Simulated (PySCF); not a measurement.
ammonium with 1 NH3 (H7N2), SMILES N.[NH4+] (of its parts, which are bonded in the computed structure), charge +1, multiplicity 1. Coordinates come from a PBE0-D3(BJ)/def2-TZVP optimisation. A frequency run showed that this geometry is not a minimum.

TDA-ωB97X/def2-SVPD (PySCF) puts the lowest singlet excitations at 9.26, 10.59, 11.65, 11.65, 11.97, 11.97 eV.

Question: What are the lowest excitation roots from PySCF 2.14.0 with ADC(2)/aug-cc-pVDZ? (Estimate from the structure and the level; the computed values follow.)

Answer: 8.47, 9.80, 10.33, 10.33, 11.27, 11.28 eV. S1 differs by -0.79 eV (second minus first; roots are paired by order, and the bases may differ).
